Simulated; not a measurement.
Values are calculated unless marked as measured or tabulated.
All-electron atom: Ac LXVII in [Ar] 3d5.

Code: a radial shooting solver on a logarithmic mesh with Libxc functionals. Model: non-relativistic Kohn-Sham, TPSS, spin-polarised, spherical densities, point nucleus; open shells are filled with parallel spins first (spin-orbit coupling, left out, can overturn this in heavy ions); meta-GGA in the generalised Kohn-Sham scheme; relativity is left out, which matters for an element this heavy.

Energy parts (hartree):
part                       energy
total                 -19284.2916
kinetic                19283.0872
electron-nucleus      -40729.1382
Hartree                 2397.2700
exchange-correlation    -235.5106

Orbitals (lengths in bohr, moments of r in powers of bohr):
[
 {"orbital": "1s up", "occ.": "1", "eigenvalue (hartree)": "-3621.588", "<1/r>": "88.47"},
 {"orbital": "1s down", "occ.": "1", "eigenvalue (hartree)": "-3621.586", "<1/r>": "88.47"},
 {"orbital": "2s up", "occ.": "1", "eigenvalue (hartree)": "-763.3067", "<1/r>": "21.06"},
 {"orbital": "2s down", "occ.": "1", "eigenvalue (hartree)": "-762.0719", "<1/r>": "21.09"},
 {"orbital": "2p up", "occ.": "3", "eigenvalue (hartree)": "-744.3787", "<1/r>": "21.07"},
 {"orbital": "2p down", "occ.": "3", "eigenvalue (hartree)": "-743.4780", "<1/r>": "21.10"},
 {"orbital": "3s up", "occ.": "1", "eigenvalue (hartree)": "-299.4880", "<1/r>": "8.704"},
 {"orbital": "3s down", "occ.": "1", "eigenvalue (hartree)": "-298.3815", "<1/r>": "8.673"},
 {"orbital": "3p up", "occ.": "3", "eigenvalue (hartree)": "-291.3948", "<1/r>": "8.658"},
 {"orbital": "3p down", "occ.": "3", "eigenvalue (hartree)": "-290.1229", "<1/r>": "8.624"},
 {"orbital": "3d up", "occ.": "5", "eigenvalue (hartree)": "-277.7179", "<1/r>": "8.562"},
 {"orbital": "3d down", "occ.": "0", "eigenvalue (hartree)": "-275.9861", "<1/r>": "8.542"}
]

The highest occupied level is 3d up at -7557.1 eV. Summed over all electrons, <r^2> = 0.3897 bohr^2, which gives a Langevin (diamagnetic) susceptibility term of -0.309 x 10^-6 cm^3/mol. The spin density at the nucleus is -23.37 e/bohr^3 (1s -1.11, 2s -74.74, 3s 52.48). For comparison, the ionisation energy in NIST's Atomic Spectra Database is 7600 eV (theoretical). In exact Kohn-Sham theory the highest level is minus the ionisation energy, but local and semilocal functionals leave it too shallow, through self-interaction and a potential that decays too fast; potentials with the right tail come closer. Spin moment in Bohr magnetons: 5. The electron density at the nucleus is 5.066e+05 e/bohr^3. The density falls to 0.001 e/bohr^3 at r = 0.52 bohr. Virial ratio -V/T = 2.00006.

Run time: the run behind this needed 0.1 s of wall time on one thread (processor not recorded).
